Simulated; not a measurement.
Frontier orbitals of C$_{3}$H$_{2}$F$_{4}$ (`C=C(F)C(F)(F)F`).

```csv
atom,x (Å),y (Å),z (Å)
C1,-0.9685,-1.0527,0.0768
C2,0.2172,-0.4984,-0.0543
F3,1.3307,-1.2026,-0.2400
C4,0.5101,0.9775,-0.0189
F5,1.0695,1.3802,-1.1626
F6,-0.6023,1.6848,0.1697
F7,1.3613,1.2711,0.9672
H8,-1.0788,-2.1279,0.0366
H9,-1.8392,-0.4321,0.2255
```

Charge 0, multiplicity 1. Geometry: relaxed with PBE0-D4/def2-TZVP. Basis def2-TZVPP, the Gaussian-basis code of the program.

```tsv
functional	HOMO (eV)	LUMO (eV)
r2SCAN0	-8.74	-0.61
```

Task: Give HOMO and LUMO (eV) with LDA (SPW92), PBE, revPBE, BLYP, r2SCAN, B97M-V, PBE0, B3LYP, r2SCANh, HSE06 (plane-wave form), BHLYP, CAM-B3LYP, LC-ωPBE, ωB97X-V, ωB97M-V, HF. (An estimate is asked.)

Result: the program gave:
```csv
functional,HOMO,LUMO
LDA (SPW92),-7.45,-2.02
PBE,-7.22,-1.72
revPBE,-7.13,-1.60
BLYP,-7.09,-1.62
r2SCAN,-7.49,-1.53
B97M-V,-7.52,-1.43
PBE0,-8.55,-0.72
B3LYP,-8.33,-0.99
r2SCANh,-7.99,-1.16
HSE06 (plane-wave form),-8.15,-1.10
BHLYP,-9.75,0.37
CAM-B3LYP,-9.97,0.41
LC-ωPBE,-11.35,1.65
ωB97X-V,-10.94,1.60
ωB97M-V,-10.85,1.49
HF,-11.45,3.24
```

B3LYP here is the variant with VWN-RPA as its local correlation; programs differ in this. LC-ωPBE has ω = 0.4 bohr⁻¹. Positive LUMOs are unbound and depend on the basis.

Wall times of runs on this molecule (9 atoms): PBE0-D4/def2-TZVPP single point, 2.5 s; wB97X-V/def2-TZVPP single point, 5.5 s; B97M-V/def2-TZVPP single point, 6 s; wB97M-V/def2-TZVPP single point, 8 s; PBE0-D4/def2-TZVP relaxation, 22 s; PBE0-D4/def2-TZVP vibrational analysis, 1.9 min. They ran on 4 threads (processor not recorded). The program was a development build.
